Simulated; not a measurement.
**Worked example: the barrier**

An elementary step of CH$_{4}$F$_{2}$Si, closed shell (CH₄F₂Si ([CH3][SiH]([F])[F]) → CH₂F₂Si ([CH2][Si]([F])[F]) + H₂; bonds formed: H2–H4; bonds broken: Si1–H2, C3–H4). “Start” is the structure reached by relaxing down from the saddle towards the reactants; PBE0-D4/def2-TZVP structures. The saddle:

```tsv
atom	x (Å)	y (Å)	z (Å)
Si1	-0.4471	0.2404	0.4626
H2	0.1242	-1.3268	1.0081
C3	0.4502	0.3413	-0.9917
H4	0.5184	-1.0688	0.1773
F5	-0.0275	0.9578	1.7989
F6	-1.9594	-0.1901	0.5268
H7	-0.0172	0.1139	-1.9434
H8	1.3583	0.9324	-1.0386
```

Basis: def2-TZVPP and def2-QZVPP; cores frozen in the correlated methods.

Energies in eV:

| quantity | saddle | start |
| --- | --- | --- |
| Hartree–Fock, triple zeta (X = 3) | -14370.67007 | -14375.33602 |
| Hartree–Fock, quadruple zeta (X = 4) | -14371.25081 | -14375.91542 |
| MP2 correlation, X = 3 | -22.36527 | -21.69728 |
| MP2 correlation, X = 4 | -24.28839 | -23.60552 |
| CCSD(T) correlation, X = 3 | -23.67948 | -23.03124 |

Work out the barrier at the basis limit: extrapolate Hartree–Fock as E(X) = E∞ + A exp(−7.88 √X) and the MP2 correlation as E(X) = E∞ + B X^−2.97 (the exponents that Neese and Valeev fitted for def2-TZVPP and QZVPP), then add CCSD(T) − MP2 in triple zeta.

Each step is linear, so take the differences first (saddle − start): Hartree–Fock 4.66595 (X = 3) and 4.66461 (X = 4); MP2 correlation -0.66799 and -0.68287; CCSD(T) correlation -0.64824.
Two points give E∞ = E(4) + w [E(4) − E(3)], with w = 1/(exp(7.88 (2 − √3)) − 1) = 0.1377 for Hartree–Fock and w = 1/((4/3)^2.97 − 1) = 0.7407 for the correlation.
Hartree–Fock: 4.66461 + 0.1377 × (-0.00134) = 4.6644 eV.
MP2 correlation: -0.68287 + 0.7407 × (-0.01488) = -0.6939 eV.
CCSD(T) − MP2: -0.64824 − (-0.66799) = 0.0197 eV.
Sum: 4.6644 + (-0.6939) + 0.0197 = 3.9902 eV, or 92.02 kcal/mol. Plain CCSD(T) in triple zeta gives 4.0177 eV, so the larger basis shifts the result by -0.0275 eV.

T1 diagnostic: at most 0.014.

Labels in which every atom is bracketed show which atoms are joined, not bond orders.

For scale, one of the runs: CCSD(T)/def2-TZVPP, 191 basis functions, launched by `dft run in.yaml --threads 2 --pin off --events-out ev --progress --plain --max-ram 4352MiB`. Hardware: 2 CPU threads of an AMD EPYC 9R45, shared host. Wall time 25 s; peak host memory 2.2 GiB.
